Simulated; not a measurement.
Np82+, configuration [Ne] 3s1.

Method: Dirac Kohn-Sham, exchange-only PBE, spin-unpolarised, spherical densities, finite nucleus; Fermi nuclear charge, rms radius 5.7436 fm; computed with a radial shooting solver on a logarithmic mesh with Libxc functionals.

Energy parts (eV):
total: -519734.62
kinetic: 678984.61
electron-nucleus: -1225978.53
Hartree: 32577.40
exchange: -5318.10

Orbitals (lengths in bohr, moments of r in powers of bohr; r(90%) holds 90 % of the orbital's charge):
[
 {"orbital": "1s1/2", "occ.": "2", "eigenvalue (eV)": "-127238.4", "r(90%)": "0.0249", "<r^4>": "1.844e-07"},
 {"orbital": "2s1/2", "occ.": "2", "eigenvalue (eV)": "-30278.19", "r(90%)": "0.0867", "<r^4>": "0.00002341"},
 {"orbital": "2p1/2", "occ.": "2", "eigenvalue (eV)": "-29645.40", "r(90%)": "0.0749", "<r^4>": "0.00001318"},
 {"orbital": "2p3/2", "occ.": "4", "eigenvalue (eV)": "-25479.63", "r(90%)": "0.0879", "<r^4>": "0.00002475"},
 {"orbital": "3s1/2", "occ.": "1", "eigenvalue (eV)": "-12450.55", "r(90%)": "0.196", "<r^4>": "0.0006296"}
]

The highest occupied level is 3s1/2 at -12450.6 eV. For comparison, the ionisation energy in NIST's Atomic Spectra Database is 12500 eV (theoretical). In exact Kohn-Sham theory the highest level is minus the ionisation energy; the functional's error, spin-orbit coupling or QED terms that a run lacks, the filling of open shells and the uncertainty of a tabulated value can all part the two. The density falls to 0.001 e/bohr^3 at r = 0.39 bohr.

Beside tabulated values, note that spin-unpolarised runs miss the spin-polarisation part of the exchange energy of open shells.

Run time: the run behind this took 0.03 s of wall time on one thread (processor not recorded).
